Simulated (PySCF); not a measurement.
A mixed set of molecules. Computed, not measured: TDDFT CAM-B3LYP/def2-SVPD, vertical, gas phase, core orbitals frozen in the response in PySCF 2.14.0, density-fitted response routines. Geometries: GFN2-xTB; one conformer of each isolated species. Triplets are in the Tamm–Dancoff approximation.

Question: Rank by computed lowest singlet excitation energy, lowest first.
A. `C=CSC[SiH2]P[SiH3]`
B. `O=[P@@H]1CC[C@@H]1[SiH3]`
C. `CC(=O)O[SiH2]C[SiH3]`
D. `Cn1ccc(F)c1`
E. `C/N=C1/CC=C1F`
F. `P[SiH2][SiH2][C@@H]1CCS1`
G. `COC[SiH2][SiH2]C=O`

Answer: G (3.46 eV), F (4.38 eV), E (4.63 eV), A (5.33 eV), C (5.87 eV), D (6.02 eV), B (7.20 eV).

```csv
SMILES,S1 (eV),gap (eV),HOMO (eV),α (au),LUMO (eV),T1 (eV),S1 mainly
COC[SiH2][SiH2]C=O,3.46,8.15,-8.19,99.8,-0.04,2.82,H→L (91%)
P[SiH2][SiH2][C@@H]1CCS1,4.38,8.07,-7.63,134.8,0.44,3.93,H→L (49%)
C/N=C1/CC=C1F,4.63,8.63,-8.66,67.3,-0.03,3.59,H→L (95%)
C=CSC[SiH2]P[SiH3],5.33,8.25,-7.48,140.0,0.77,3.95,H→L (36%)
CC(=O)O[SiH2]C[SiH3],5.87,10.47,-9.65,93.6,0.82,5.36,H→L+2 (90%)
Cn1ccc(F)c1,6.02,8.71,-7.52,64.0,1.19,4.32,H→L (88%)
O=[P@@H]1CC[C@@H]1[SiH3],7.20,10.27,-9.27,83.7,1.00,6.91,H→L+1 (62%)
```

H and L stand for HOMO and LUMO.

- `COC[SiH2][SiH2]C=O`: Löwdin shares by element: HOMO oxygen 49% or more, carbon 21% or more, silicon 13% or more, hydrogen 9% or more; LUMO carbon 37% or more, oxygen 27% or more, silicon 13% or more, hydrogen 6% or more (atoms not listed hold the other 18%).
- `P[SiH2][SiH2][C@@H]1CCS1`: Löwdin shares by element: HOMO sulfur 64%, carbon 20% or more, silicon 6% or more; LUMO silicon 34%, sulfur 18%, phosphorus 11% (atoms not listed hold the other 37%).
- `C/N=C1/CC=C1F`: Löwdin shares by element: HOMO nitrogen 56%, carbon 27% or more (atoms not listed hold the other 16%); LUMO carbon 60% or more, nitrogen 21% (atoms not listed hold the other 19%).
- `C=CSC[SiH2]P[SiH3]`: Löwdin shares by element: HOMO sulfur 47%, carbon 41%; LUMO silicon 37%, phosphorus 14%, sulfur 10% (atoms not listed hold the other 38%).
- `CC(=O)O[SiH2]C[SiH3]`: Löwdin shares by element: HOMO oxygen 74%, carbon 16% or more; LUMO silicon 42%, carbon 14% or more (atoms not listed hold the other 44%).
- `Cn1ccc(F)c1`: Löwdin shares by element: HOMO carbon 70% or more, nitrogen 11% (atoms not listed hold the other 20%); LUMO carbon 36% or more, hydrogen 32% or more (atoms not listed hold the other 33%).
- `O=[P@@H]1CC[C@@H]1[SiH3]`: Löwdin shares by element: HOMO (one of a set within 0.03 eV) oxygen 53%, phosphorus 16%, carbon 12% or more, hydrogen 8% or more; LUMO hydrogen 20% or more, silicon 17%, carbon 13% or more (atoms not listed hold the other 50%).

Run times: 7 timed runs behind this (TDDFT CAM-B3LYP/def2-SVPD; inputs of 13 to 18 atoms) took 34 s to 2.1 min of wall time each (median 87 s), on one thread of Arm Neoverse N1 or Intel Xeon Platinum 8488C (where recorded). Some hosts were shared, so the times are rough.
